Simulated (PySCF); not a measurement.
Isomers of C9H16O. Level of theory: PBE0-D3(BJ)/def2-SVP geometry optimisation, gas phase in PySCF. One conformer each; no zero-point energy, no entropy. No frequencies were run at this level. Point groups hold within 0.08 Å.

Question: Rank from lowest to highest electronic energy at this level (kcal/mol).
A. `[CH3:1][CH2:2][CH2:3][C@:4]12[CH2:5][CH2:6][C@H:7]([CH2:8][CH2:9]1)[O:10]2` with C1–C2–C3–C4 180°, C2–C3–C4–C5 65°
B. `[CH3:1][CH2:2][C:3](=[O:4])[C@@H:5]1[CH2:6][CH2:7][C@@H:8]([CH3:9])[CH2:10]1` with C1–C2–C3–O4 -11°, C2–C3–C5–C6 -75°, C3–C5–C6–C7 -134°, C5–C6–C7–C8 34°, C6–C7–C8–C9 -168°, C7–C8–C10–C5 35°
C. `[CH3:1][O:2][C@@H:3]1[CH2:4][CH2:5][C@H:6]2[CH2:7][CH2:8][C@@H:9]1[CH2:10]2` with C1–O2–C3–C4 -170°

Answer: B (0.0), A (4.7), C (6.0).

As drawn, the lowest has a C=O bond, which the highest lacks. Neighbours under 2.5 kcal/mol apart (CCC[C@]12CC[C@H](CC1)O2 and CO[C@@H]1CC[C@H]2CC[C@@H]1C2) can change places with a better method, another conformer or zero-point energy.

```csv
SMILES,E (Eh),E rel (kcal/mol),dipole (D),point group,"A, B, C (MHz)"
CCC(=O)[C@@H]1CC[C@@H](C)C1,-427.03798,0.0,2.47,C1,"3094, 696.9, 630.2"
CCC[C@]12CC[C@H](CC1)O2,-427.03048,4.7,1.42,Cs,"2944, 820.9, 773.4"
CO[C@@H]1CC[C@H]2CC[C@@H]1C2,-427.02844,6.0,1.04,C1,"2318, 1133, 1012"
```

Run times: 3 timed runs behind this (PBE0-D3(BJ)/def2-SVP geometry optimisation; inputs of 26 atoms) took 2.1 to 2.3 min of wall time each, on one thread of Intel Xeon 6975P-C (where recorded). Some hosts were shared with other jobs.
